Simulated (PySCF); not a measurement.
Compound: ZrCp2Cl2, C10H10Cl2Zr (singlet state).
Bonds: Zr1–C2, Zr1–C3, Zr1–C4, Zr1–C5, Zr1–C6, Zr1–C12, Zr1–C13, Zr1–C14, Zr1–C15, Zr1–C16, Zr1–Cl22, Zr1–Cl23, C2–C3, C2–C6, C3–C4, C4–C5, C5–C6, C12–C13, C12–C16, C13–C14, C14–C15, C15–C16. Hydrogens: H7 on C2; H8 on C3; H9 on C4; H10 on C5; H11 on C6; H17 on C12; H18 on C13; H19 on C14; H20 on C15; H21 on C16.

Computed by this run: PySCF, PBE0-D3(BJ)/def2-SVP geometry optimisation, gas phase, def2 core potentials past Kr; density fitting, grid level 1; the optimiser is geomeTRIC in internal coordinates, started from a GFN2-xTB structure.

Step 1: E = -36829.4389 eV
```
atom  x, y, z in Å  |  force x, y, z in eV/Å
Zr1     0.6877   -0.0021   -0.0007    0.396  -0.003   0.016
C2     -1.3314    0.1981    1.4807   -0.006   0.026   0.253
C3     -0.4136    1.1889    1.8971   -0.107  -0.024   0.209
C4      0.7142    0.5332    2.4618   -0.128  -0.009   0.199
C5      0.4995   -0.8543    2.3746   -0.126   0.023   0.217
C6     -0.7546   -1.0695    1.7454   -0.047   0.021   0.156
H7     -2.3417    0.3767    1.1156    0.088   0.000  -0.207
H8     -0.5813    2.2653    1.8841    0.081   0.007  -0.167
H9      1.5693    1.0203    2.9262    0.081   0.009  -0.175
H10     1.1578   -1.6273    2.7657    0.089  -0.008  -0.189
H11    -1.2382   -2.0366    1.6094    0.074  -0.004  -0.176
C12    -1.1848   -0.6245   -1.5541    0.011  -0.030  -0.175
C13    -0.0065   -1.1710   -2.1077   -0.113   0.017  -0.259
C14     0.8364   -0.1002   -2.4976   -0.132   0.003  -0.183
C15     0.1675    1.1092   -2.2007   -0.117  -0.030  -0.250
C16    -1.0747    0.7925   -1.6037    0.032   0.003  -0.163
H17    -2.0646   -1.1898   -1.2486    0.077   0.005   0.194
H18     0.1955   -2.2287   -2.2679    0.085  -0.005   0.175
H19     1.8031   -0.1933   -2.9895    0.072  -0.001   0.158
H20     0.5251    2.1087   -2.4406    0.089   0.006   0.183
H21    -1.8547    1.5082   -1.3460    0.074  -0.005   0.188
Cl22    2.3447    1.7689    0.0045   -0.237  -0.034  -0.003
Cl23    2.3453   -1.7727   -0.0078   -0.235   0.032   0.000
```

Step 2: E = -36829.5063 eV
```
atom  x, y, z in Å  |  force x, y, z in eV/Å
Zr1     0.6815   -0.0021   -0.0008    0.341  -0.001   0.028
C2     -1.3367    0.2004    1.4836   -0.016   0.008   0.112
C3     -0.4208    1.1911    1.9034   -0.032  -0.020   0.124
C4      0.7069    0.5339    2.4688   -0.085   0.015   0.094
C5      0.4927   -0.8540    2.3798   -0.093  -0.001   0.100
C6     -0.7605   -1.0687    1.7465    0.000   0.021   0.091
H7     -2.3325    0.3801    1.0790    0.081  -0.007  -0.100
H8     -0.5730    2.2697    1.8590    0.051  -0.029  -0.093
H9      1.5785    1.0221    2.9018    0.026  -0.007  -0.107
H10     1.1682   -1.6295    2.7367    0.032   0.018  -0.118
H11    -1.2296   -2.0383    1.5752    0.055   0.030  -0.095
C12    -1.1864   -0.6272   -1.5535    0.011   0.004  -0.085
C13    -0.0118   -1.1733   -2.1154   -0.051   0.024  -0.138
C14     0.8300   -0.1010   -2.5059   -0.069  -0.010  -0.103
C15     0.1628    1.1092   -2.2073   -0.081  -0.033  -0.124
C16    -1.0757    0.7917   -1.6026    0.019  -0.012  -0.081
H17    -2.0516   -1.1941   -1.2093    0.068   0.025   0.097
H18     0.2065   -2.2328   -2.2443    0.042   0.031   0.103
H19     1.8114   -0.1939   -2.9690    0.020  -0.002   0.091
H20     0.5363    2.1110   -2.4143    0.042  -0.029   0.110
H21    -1.8413    1.5092   -1.3068    0.062  -0.027   0.096
Cl22    2.3218    1.7867    0.0040   -0.212  -0.074   0.001
Cl23    2.3232   -1.7902   -0.0085   -0.212   0.074  -0.003
```

Step 3: E = -36829.5436 eV
```
atom  x, y, z in Å  |  force x, y, z in eV/Å
Zr1     0.6737   -0.0022   -0.0002    0.142   0.006   0.029
C2     -1.3417    0.2033    1.4824    0.000   0.000  -0.031
C3     -0.4284    1.1925    1.9083    0.011   0.007   0.006
C4      0.6973    0.5348    2.4745   -0.015   0.022  -0.014
C5      0.4834   -0.8528    2.3824   -0.021  -0.024  -0.018
C6     -0.7662   -1.0660    1.7438    0.015  -0.004   0.006
H7     -2.3143    0.3834    1.0273    0.002   0.000   0.013
H8     -0.5596    2.2707    1.8229    0.002   0.001   0.001
H9      1.5878    1.0229    2.8657   -0.003  -0.003   0.005
H10     1.1793   -1.6291    2.6928   -0.001   0.003   0.001
H11    -1.2145   -2.0352    1.5259   -0.001   0.002  -0.002
C12    -1.1857   -0.6293   -1.5481    0.003   0.000   0.016
C13    -0.0173   -1.1746   -2.1215    0.002  -0.006   0.006
C14     0.8223   -0.1027   -2.5143   -0.007  -0.005  -0.002
C15     0.1566    1.1067   -2.2119   -0.011   0.008   0.007
C16    -1.0752    0.7895   -1.5964    0.008  -0.007   0.003
H17    -2.0288   -1.1953   -1.1540    0.000   0.002  -0.005
H18     0.2213   -2.2330   -2.2087   -0.002   0.000  -0.002
H19     1.8199   -0.1954   -2.9409   -0.010  -0.002  -0.012
H20     0.5495    2.1081   -2.3749    0.004  -0.001  -0.004
H21    -1.8196    1.5061   -1.2512    0.003  -0.002  -0.006
Cl22    2.2786    1.8046    0.0055   -0.062  -0.003   0.004
Cl23    2.2815   -1.8072   -0.0095   -0.061   0.006  -0.004
```

Task: Estimate the geometry and energy of step 4. (The exact step hangs on the optimiser's Hessian estimate; all steps are aligned on step 3, rigid shifts and turns removed.)

Result: E = -36829.5444 eV, largest force 0.100 eV/Å
```
atom  x, y, z in Å  |  force x, y, z in eV/Å
Zr1     0.6743   -0.0021    0.0004    0.098   0.008   0.017
C2     -1.3409    0.2036    1.4812    0.004   0.004  -0.022
C3     -0.4279    1.1930    1.9080   -0.003  -0.006   0.003
C4      0.6971    0.5350    2.4744   -0.007   0.005  -0.009
C5      0.4833   -0.8530    2.3818   -0.013  -0.005  -0.011
C6     -0.7657   -1.0659    1.7427    0.003   0.003   0.004
H7     -2.3131    0.3837    1.0256   -0.004   0.001   0.011
H8     -0.5585    2.2712    1.8219    0.000  -0.001   0.002
H9      1.5876    1.0228    2.8657   -0.002  -0.003   0.007
H10     1.1795   -1.6294    2.6914   -0.001   0.003   0.004
H11    -1.2135   -2.0350    1.5232   -0.002   0.003   0.000
C12    -1.1847   -0.6296   -1.5465    0.006  -0.001   0.011
C13    -0.0168   -1.1749   -2.1207   -0.001   0.001   0.004
C14     0.8222   -0.1028   -2.5147   -0.008  -0.003   0.003
C15     0.1570    1.1068   -2.2115   -0.008  -0.005   0.002
C16    -1.0742    0.7892   -1.5953    0.003  -0.002   0.005
H17    -2.0273   -1.1956   -1.1514   -0.002   0.001  -0.005
H18     0.2220   -2.2334   -2.2073   -0.003   0.001  -0.004
H19     1.8191   -0.1958   -2.9425   -0.006  -0.001  -0.012
H20     0.5504    2.1082   -2.3742    0.001  -0.004  -0.005
H21    -1.8181    1.5058   -1.2493   -0.001   0.001  -0.004
Cl22    2.2724    1.8069    0.0068   -0.028   0.020   0.004
Cl23    2.2759   -1.8087   -0.0096   -0.025  -0.018  -0.003
```

The energy changes by -0.0008 eV. The first-order estimate −F·Δx gives -0.0009 eV and the mean of the old and new forces, exact on a quadratic surface, -0.0007 eV. The step makes an angle of 64° with the force vector and moves no atom by more than 0.007 Å.

What follows is the cost of the whole optimisation. Time: 14 min of wall time; peak memory 1.7 GiB. Hardware: one thread of an Arm Neoverse V2, no GPU, shared host with 96 logical CPUs at a one-minute load of 58.
